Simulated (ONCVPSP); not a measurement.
sulfur (S): ONCV pseudisation with PBE, scalar-relativistic reference atom.

ONCVPSP 4.0.1 was run on this input:

```
# ATOM AND REFERENCE CONFIGURATION
# atsym  z   nc   nv     iexc    psfile
  S 16.00    3    2        4      upf
#
#   n    l    f
    1    0    2.00
    2    0    2.00
    2    1    6.00
    3    0    2.00
    3    1    2.00
#
# PSEUDOPOTENTIAL AND OPTIMIZATION
# lmax
    2
#
#   l,   rc,      ep,       ncon, nbas, qcut
    0    1.00    0.00    4    8    7.30
    1    1.20    0.00    4    7    7.70
    2    1.20    0.35    4    8    7.60
#
# LOCAL POTENTIAL
# lloc, lpopt,  rc(5),   dvloc0
    4    5    0.80    4.00
#
# VANDERBILT-KLEINMAN-BYLANDER PROJECTORs
# l, nproj, debl
    0    1    3.20
    1    1    0.30
    2    1    2.70
#
# MODEL CORE CHARGE
# icmod, fcfact, rcfact
    0    0.00    0.00
#
# LOG DERIVATIVE ANALYSIS
# epsh1, epsh2, depsh
   -3.00    5.00    0.02
#
# OUTPUT GRID
# rlmax, drl
    6.00    0.01
#
# TEST CONFIGURATIONS
# ncnf
    4
# nvcnf
#   n    l    f
    2
    3    0    2.00
    3    1    4.00
#
    2
    3    0    2.00
    3    1    3.00
#
    2
    3    0    2.00
    3    1    1.00
#
    2
    3    0    2.00
    3    1    3.50
#
```

Command:

```bash
oncvpsp.x < S.dat > S.out
```

The program printed (shortened: citation, most of the input echo, consistency checks and plot data are left out):

```
ONCVPSP  (Optimized Norm-Conservinng Vanderbilt PSeudopotential)
scalar-relativistic version 4.0.1

#   n    l    f        energy (Ha)
    1    0    2.00    -8.9389125E+01
    2    0    2.00    -8.7256303E+00
    2    1    6.00    -6.6997100E+00
    3    0    2.00    -1.4477638E+00
    3    1    2.00    -1.0282229E+00

Reference configufation results
  iterations    24
  all-electron total energy (Ha)   -3.97794495D+02

Begin loop to  construct optimized pseudo wave functions
and semi-local pseudopoentials for all angular momenta

Calculating optimized projector #   1

 for l=   0

    Fraction of norm inside rc  0.132836
    Optimizing pswf for qcut=   7.29 a_B^-1,  ecut=  26.58 Ha

optimize: ERROR ps0norm > uunorm, code will stop
```

The run stopped because the continuity conditions at rc already need more norm inside rc than the all-electron wave has, so norm conservation cannot be met.

The run took about 0.18 s on one core of a shared server CPU.
